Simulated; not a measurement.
The numbers below are computed, except where a source is named.
Minus the highest occupied eigenvalue as an estimate of the ionisation energy, Pu40+ to Pu59+. The LB94 potential has the -1/r tail that LDA and GGA lack but no energy functional. Level of theory: scalar-relativistic Kohn-Sham, LB94 model potential, spin-polarised, spherical densities, finite nucleus; open shells are filled with parallel spins first (spin-orbit coupling, left out, can overturn this in heavy ions); Fermi nuclear charge, rms radius 5.8948 fm (a radial shooting solver on a logarithmic mesh with Libxc functionals).

| species | configuration | HOMO | -e(HOMO) (eV) | <r> (bohr) | IE, NIST (eV) | kind |
|---|---|---|---|---|---|---|
| Pu40+ | [Kr] 4d10 4f8 | 4f down | 1845.8 | 0.307 | 1820 | theory |
| Pu41+ | [Kr] 4d10 4f7 | 4f up | 1930.4 | 0.303 | 1890 | theory |
| Pu42+ | [Kr] 4d10 4f6 | 4f up | 2003.8 | 0.301 | 1990 | theory |
| Pu43+ | [Kr] 4d10 4f5 | 4f up | 2078.2 | 0.298 | 2070 | theory |
| Pu44+ | [Kr] 4d10 4f4 | 4f up | 2153.5 | 0.295 | 2150 | theory |
| Pu45+ | [Kr] 4d10 4f3 | 4f up | 2229.8 | 0.292 | 2230 | theory |
| Pu46+ | [Kr] 4d10 4f2 | 4f up | 2307.1 | 0.290 | 2310 | theory |
| Pu47+ | [Kr] 4d10 4f1 | 4f up | 2385.2 | 0.287 | 2390 | theory |
| Pu48+ | [Kr] 4d10 | 4d | 2797.8 | 0.309 | 2774 | theory |
| Pu49+ | [Kr] 4d9 | 4d down | 2871.4 | 0.308 | 2844 | theory |
| Pu50+ | [Kr] 4d8 | 4d down | 2945.6 | 0.306 | 2918 | theory |
| Pu51+ | [Kr] 4d7 | 4d down | 3020.4 | 0.304 | 2997 | theory |
| Pu52+ | [Kr] 4d6 | 4d down | 3095.8 | 0.302 | 3072 | theory |
| Pu53+ | [Kr] 4d5 | 4d up | 3182.3 | 0.301 | 3146 | theory |
| Pu54+ | [Kr] 4d4 | 4d up | 3259.0 | 0.299 | 3290 | theory |
| Pu55+ | [Kr] 4d3 | 4d up | 3336.4 | 0.297 | 3366 | theory |
| Pu56+ | [Kr] 4d2 | 4d up | 3414.4 | 0.296 | 3449 | theory |
| Pu57+ | [Kr] 4d1 | 4d up | 3492.9 | 0.294 | 3527 | theory |
| Pu58+ | [Kr] | 4p | 3933.8 | 0.296 | 3836 | theory |
| Pu59+ | [Ar] 3d10 4s2 4p5 | 4p down | 4012.5 | 0.294 | 3911 | theory |

Reference values: NIST Atomic Spectra Database (exp. = measured, semi-emp. = semi-empirical, theory = theoretical value adopted there). Open shells are spherical and high-spin; term and fine-structure splittings are not resolved. Spin-orbit splitting is averaged out at the scalar-relativistic level.

Cost: 20 timed runs behind this took 0.34 to 0.45 s of wall time each (median 0.39 s), on one thread (processor not recorded).
